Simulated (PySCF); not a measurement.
Screening by computed properties: pick the candidate that meets the target.

Each SMILES stands for a single optimised conformer of the isolated species, non-relativistic unless stated. Electronic properties by PySCF.

Dipoles, sizes and rotational constants follow the conformer. The torsions of the flexible species, by atom-mapped SMILES:
- `[F:1][B:2]([F:3])[c:4]1[cH:5][cH:6][c:7]([Cl:8])[cH:9][cH:10]1`: F1–B2–C4–C5 0°

The conformers of `C[C@@H]1CC(=S)[C@H](F)[C@@H]1Cl` aren't listed.

(1) Wanted: HOMO–LUMO gap between 9 eV and 9.7 eV (wB97X-D/def2-SVPD) and lowest singlet excitation below 7 eV (TDDFT wB97X-D/def2-SVPD), at PBE0-D3(BJ)/def2-SVP geometries. Which candidate meets both?
A. `[F][Ga]([F])[F]`
B. `C[S](C)->[Cu][N]=C=S`
C. `FB(F)c1ccc(Cl)cc1`
D. `C[C@@H]1CC(=S)[C@H](F)[C@@H]1Cl`
E. `[H][Si]([H])(C)c1ccccc1`

Results:

(1) C. Computed values:
```csv
species,HOMO–LUMO gap,lowest singlet excitation
C[C@@H]1CC(=S)[C@H](F)[C@@H]1Cl,7.80 eV,2.42 eV
C[S](C)->[Cu][N]=C=S,8.16 eV,4.64 eV
FB(F)c1ccc(Cl)cc1,9.30 eV,5.12 eV
[H][Si]([H])(C)c1ccccc1,10.13 eV,5.37 eV
[F][Ga]([F])[F],13.11 eV,7.74 eV
```

Cost: 5 timed runs behind this (TDDFT wB97X-D/def2-SVPD; inputs of 4 to 18 atoms) took 35 s to 3 min of wall time each (median 2.7 min), on one thread of various AMD EPYC and Arm Neoverse processors (where recorded). Some hosts were shared with other jobs, which can slow a run.
